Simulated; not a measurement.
The same redistribution along the group B, Al, Ga, In.

Program: an electronic-structure code. Geometries: PBE0-D4/def2-TZVP. ΔE: electronic, gas phase. CBS: MP2 limit from def2 TZ/QZ plus the TZ coupled-cluster correction, frozen cores. This one scheme is used for every species. DFT in def2-TZVPP. Elements past krypton have def2 core potentials. For Ga, Ge, In outer-core shells are correlated without core-valence functions, which leaves a few kJ/mol of doubt a bond. Scalar relativity is left out up to krypton. One conformer a species, not always the lowest.

```
                                                                                      reaction  PBE-D4 (kJ/mol)  CCSD(T)/CBS(def2) (kJ/mol)
                         `OB(S)S` + `N[C]1(F)[CH2][GeH2]1` → `NB(S)S` + `O[C]1(F)[CH2][GeH2]1`               29                          33
`[OH][Al]([SH])[SH]` + `N[C]1(F)[CH2][GeH2]1` → `[NH2][Al]([SH])[SH]` + `O[C]1(F)[CH2][GeH2]1`               58                          64
`[OH][Ga]([SH])[SH]` + `N[C]1(F)[CH2][GeH2]1` → `[NH2][Ga]([SH])[SH]` + `O[C]1(F)[CH2][GeH2]1`               35                          35
`[OH][In]([SH])[SH]` + `N[C]1(F)[CH2][GeH2]1` → `[NH2][In]([SH])[SH]` + `O[C]1(F)[CH2][GeH2]1`               37                          38
```

Largest T1 diagnostic: 0.015, for `[OH][In]([SH])[SH]`.

Wall times of runs on species here (7 to 11 atoms): PBE-D4/def2-TZVPP single point (10 runs), 1.7 to 3.9 s each; PBE0-D4/def2-TZVP vibrational analysis (7 runs), 75 s to 2.8 min each. They ran on 2 to 4 threads of various AMD EPYC and Arm Neoverse processors (where recorded). Some hosts were shared with other jobs. The program was a development build.
